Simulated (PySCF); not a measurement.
C4H8O2, SMILES C[C@@]1(O)[C@@H](O)C1. Atoms are numbered in the order given.

```xyz
14

C      1.3237    -0.9357     0.4020
C      0.4196     0.0119    -0.3499
O      0.6512     0.0857    -1.7287
C      0.0113     1.3190     0.2644
C     -0.9989     0.2050     0.1015
O     -1.4279    -0.5079     1.2187
H      1.0584    -0.9665     1.4669
H      1.2212    -1.9594     0.0030
H      2.3741    -0.6241     0.2925
H      0.4452    -0.7804    -2.1011
H      0.3648     1.5278     1.2789
H     -0.0612     2.1792    -0.4066
H     -1.7366     0.3236    -0.7052
H     -1.9871     0.0757     1.7439
```

Geometry: ωB97X-D3(BJ)/def2-SVP. The structure was generated by enumeration; whether it is a known compound was not checked. One conformer was computed; it need not be the lowest.

Computed with PBE/def2-TZVP (PySCF).

ESP charges are fitted to the potential on shells at 1.4 to 2.0 van der Waals radii. Atomic charges (e):

```
atom    IAO  ESP fit  Löwdin  meta-Löwdin  Mulliken
----  -----  -------  ------  -----------  --------
C1    -0.45    -0.61   -0.27        -0.36     -0.36
C2     0.21     0.64   -0.41         0.22      0.22
O3    -0.54    -0.63    0.05        -0.51     -0.40
C4    -0.34    -0.53   -0.20        -0.28     -0.25
C5     0.03     0.02   -0.34         0.05     -0.06
O6    -0.53    -0.58    0.02        -0.51     -0.40
H7     0.16     0.18    0.13         0.13      0.12
H8     0.14     0.14    0.13         0.11      0.10
H9     0.15     0.15    0.13         0.12      0.12
H10    0.35     0.37    0.17         0.33      0.29
H11    0.15     0.18    0.14         0.12      0.11
H12    0.16     0.18    0.14         0.13      0.11
H13    0.13     0.07    0.13         0.10      0.09
H14    0.36     0.42    0.17         0.34      0.30
```

Computed Mayer and Wiberg (Löwdin basis) orders of the bonds:
| bond | Mayer | Wiberg |
|---|---|---|
| C1–C2 | 1.02 | 1.23 |
| C2–O3 | 1.09 | 1.56 |
| C2–C4 | 0.91 | 1.19 |
| C2–C5 | 0.88 | 1.15 |
| C4–C5 | 0.99 | 1.22 |
| C5–O6 | 1.17 | 1.61 |
| C1–H7 | 0.94 | 0.88 |
| C1–H8 | 0.95 | 0.89 |
| C1–H9 | 0.97 | 0.89 |
| O3–H10 | 0.90 | 1.01 |
| C4–H11 | 0.95 | 0.86 |
| C4–H12 | 0.93 | 0.86 |
| C5–H13 | 0.98 | 0.84 |
| O6–H14 | 0.89 | 1.01 |
